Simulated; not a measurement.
Values are calculated unless marked as measured or tabulated.
Species: U+. Configuration: [Rn] 5f3 7s2 (the NIST ground configuration).

Code: a radial shooting solver on a logarithmic mesh with Libxc functionals. Model: scalar-relativistic Kohn-Sham, PBE, spin-polarised, spherical densities, finite nucleus; open shells are filled with parallel spins first (spin-orbit coupling, left out, can overturn this in heavy ions); Fermi nuclear charge, rms radius 5.8571 fm.

Energy parts (eV):
part                       energy
total                  -760864.12
kinetic                 893533.33
electron-nucleus      -1924190.91
Hartree                 282622.34
exchange-correlation    -12828.88

Orbitals (lengths in bohr, moments of r in powers of bohr; r(max) is where P^2 peaks):
[
 {"orbital": "1s up", "occ.": "1", "eigenvalue (eV)": "-115926.9", "r(max)": "0.008131", "<r^2>": "0.0002620", "<1/r>": "122.5"},
 {"orbital": "1s down", "occ.": "1", "eigenvalue (eV)": "-115926.9", "r(max)": "0.008131", "<r^2>": "0.0002620", "<1/r>": "122.5"},
 {"orbital": "2s up", "occ.": "1", "eigenvalue (eV)": "-21684.40", "r(max)": "0.04832", "<r^2>": "0.003913", "<1/r>": "28.89"},
 {"orbital": "2s down", "occ.": "1", "eigenvalue (eV)": "-21684.40", "r(max)": "0.04832", "<r^2>": "0.003913", "<1/r>": "28.89"},
 {"orbital": "2p up", "occ.": "3", "eigenvalue (eV)": "-18030.86", "r(max)": "0.04127", "<r^2>": "0.003496", "<1/r>": "24.15"},
 {"orbital": "2p down", "occ.": "3", "eigenvalue (eV)": "-18030.85", "r(max)": "0.04127", "<r^2>": "0.003496", "<1/r>": "24.15"},
 {"orbital": "3s up", "occ.": "1", "eigenvalue (eV)": "-5480.949", "r(max)": "0.1367", "<r^2>": "0.02506", "<1/r>": "10.65"},
 {"orbital": "3s down", "occ.": "1", "eigenvalue (eV)": "-5480.691", "r(max)": "0.1367", "<r^2>": "0.02506", "<1/r>": "10.66"},
 {"orbital": "3p up", "occ.": "3", "eigenvalue (eV)": "-4465.997", "r(max)": "0.1395", "<r^2>": "0.02685", "<1/r>": "9.319"},
 {"orbital": "3p down", "occ.": "3", "eigenvalue (eV)": "-4465.728", "r(max)": "0.1395", "<r^2>": "0.02685", "<1/r>": "9.320"},
 {"orbital": "3d up", "occ.": "5", "eigenvalue (eV)": "-3581.902", "r(max)": "0.1140", "<r^2>": "0.02236", "<1/r>": "8.647"},
 {"orbital": "3d down", "occ.": "5", "eigenvalue (eV)": "-3581.695", "r(max)": "0.1140", "<r^2>": "0.02236", "<1/r>": "8.647"},
 {"orbital": "4s up", "occ.": "1", "eigenvalue (eV)": "-1402.094", "r(max)": "0.3045", "<r^2>": "0.1157", "<1/r>": "4.649"},
 {"orbital": "4s down", "occ.": "1", "eigenvalue (eV)": "-1401.924", "r(max)": "0.3045", "<r^2>": "0.1157", "<1/r>": "4.649"},
 {"orbital": "4p up", "occ.": "3", "eigenvalue (eV)": "-1070.301", "r(max)": "0.3254", "<r^2>": "0.1350", "<1/r>": "4.093"},
 {"orbital": "4p down", "occ.": "3", "eigenvalue (eV)": "-1070.161", "r(max)": "0.3254", "<r^2>": "0.1350", "<1/r>": "4.092"},
 {"orbital": "4d up", "occ.": "5", "eigenvalue (eV)": "-735.2539", "r(max)": "0.3285", "<r^2>": "0.1474", "<1/r>": "3.697"},
 {"orbital": "4d down", "occ.": "5", "eigenvalue (eV)": "-735.1017", "r(max)": "0.3285", "<r^2>": "0.1474", "<1/r>": "3.697"},
 {"orbital": "4f up", "occ.": "7", "eigenvalue (eV)": "-380.1617", "r(max)": "0.2855", "<r^2>": "0.1473", "<1/r>": "3.353"},
 {"orbital": "4f down", "occ.": "7", "eigenvalue (eV)": "-379.9150", "r(max)": "0.2855", "<r^2>": "0.1472", "<1/r>": "3.353"},
 {"orbital": "5s up", "occ.": "1", "eigenvalue (eV)": "-317.4033", "r(max)": "0.6336", "<r^2>": "0.4983", "<1/r>": "2.093"},
 {"orbital": "5s down", "occ.": "1", "eigenvalue (eV)": "-316.5362", "r(max)": "0.6332", "<r^2>": "0.4970", "<1/r>": "2.096"},
 {"orbital": "5p up", "occ.": "3", "eigenvalue (eV)": "-215.0407", "r(max)": "0.7041", "<r^2>": "0.6344", "<1/r>": "1.805"},
 {"orbital": "5p down", "occ.": "3", "eigenvalue (eV)": "-213.8594", "r(max)": "0.7033", "<r^2>": "0.6321", "<1/r>": "1.810"},
 {"orbital": "5d up", "occ.": "5", "eigenvalue (eV)": "-106.9914", "r(max)": "0.7972", "<r^2>": "0.8881", "<1/r>": "1.495"},
 {"orbital": "5d down", "occ.": "5", "eigenvalue (eV)": "-105.4581", "r(max)": "0.7955", "<r^2>": "0.8843", "<1/r>": "1.499"},
 {"orbital": "5f up", "occ.": "3", "eigenvalue (eV)": "-11.3590", "r(max)": "1.062", "<r^2>": "2.572", "<1/r>": "0.9258"},
 {"orbital": "5f down", "occ.": "0", "eigenvalue (eV)": "-9.7392", "r(max)": "1.060", "<r^2>": "2.747", "<1/r>": "0.9121"},
 {"orbital": "6s up", "occ.": "1", "eigenvalue (eV)": "-55.9227", "r(max)": "1.349", "<r^2>": "2.403", "<1/r>": "0.8974"},
 {"orbital": "6s down", "occ.": "1", "eigenvalue (eV)": "-54.2084", "r(max)": "1.351", "<r^2>": "2.426", "<1/r>": "0.8926"},
 {"orbital": "6p up", "occ.": "3", "eigenvalue (eV)": "-31.1278", "r(max)": "1.607", "<r^2>": "3.635", "<1/r>": "0.7176"},
 {"orbital": "6p down", "occ.": "3", "eigenvalue (eV)": "-29.7845", "r(max)": "1.615", "<r^2>": "3.714", "<1/r>": "0.7092"},
 {"orbital": "7s up", "occ.": "1", "eigenvalue (eV)": "-10.0354", "r(max)": "3.278", "<r^2>": "15.02", "<1/r>": "0.3420"},
 {"orbital": "7s down", "occ.": "1", "eigenvalue (eV)": "-9.7386", "r(max)": "3.332", "<r^2>": "15.54", "<1/r>": "0.3356"}
]

The highest occupied level is 7s down at -9.739 eV. The configuration is held as typed, so some empty levels lie below it. The spin density at the nucleus is 0.64 e/bohr^3 (1s 0.05, 2s -0.65, 3s -5.86, 4s 5.78, 5s -26.86, 6s 18.70, 7s 9.49). Spin moment in Bohr magnetons: 3. For comparison, the ionisation energy in NIST's Atomic Spectra Database is 11.6 eV (measured). In exact Kohn-Sham theory the highest level is minus the ionisation energy, but local and semilocal functionals leave it too shallow, through self-interaction and a potential that decays too fast; potentials with the right tail come closer. The electron density at the nucleus is 6.766e+06 e/bohr^3 (large components only). The density falls to 0.001 e/bohr^3 at r = 4.98 bohr.

The run behind this took 0.36 s on one thread (processor not recorded).
